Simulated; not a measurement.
The numbers below are computed, except where a source is named.
Problem. Species: Ds I. Configuration: [Rn] 5f14 6d8 7s1 7p1 (a chosen configuration; the ground configuration is not known). Level of theory: Dirac Kohn-Sham, PBE, spin-unpolarised, spherical densities, point nucleus; open shells fill j = l - 1/2 first (a radial shooting solver on a logarithmic mesh with Libxc functionals). Some entries of the table are withheld. Estimate them.

orbital,occ.,eigenvalue (hartree),<1/r> (bohr^-1)
1s1/2,2,-6743.161,182.8
2s1/2,2,-1358.022,48.51
2p1/2,2,-1314.333,48.11
2p3/2,4,-952.9667,28.13
3s1/2,2,-361.5046,16.96
3p1/2,2,-342.1950,16.76
3p3/2,4,-255.1420,11.43
3d3/2,4,-227.8888,11.33
3d5/2,6,-212.7629,10.53
4s1/2,2,-101.9650,7.187
4p1/2,2,-92.94837,7.038
4p3/2,4,-68.33760,5.229
4d3/2,4,-55.16370,5.061
4d5/2,6,-51.13691,4.773
4f5/2,6,-33.82669,4.556
4f7/2,8,-32.65159,4.448
5s1/2,2,-25.80744,3.298
5p1/2,2,-21.90551,3.171
5p3/2,4,-14.98001,2.471
5d3/2,4,-9.53910,2.264
5d5/2,6,-8.55482,2.145
6s1/2,2,(1),1.440
6p1/2,2,-3.10186,1.316
5f5/2,6,-2.21374,1.750
5f7/2,8,-2.01711,1.704
6p3/2,4,-1.74808,1.012
7s1/2,1,(2),0.4994
6d3/2,4,-0.33676,0.7260
6d5/2,4,-0.24356,0.6640
7p1/2,1,-0.11761,0.3724
7p3/2,0,-0.04254,0.2496

Solution. 
(1) 6s1/2 eigenvalue (hartree): -4.43957
(2) 7s1/2 eigenvalue (hartree): -0.34710

Cost: the run behind this took 0.3 s (wall time) on one thread (processor not recorded).
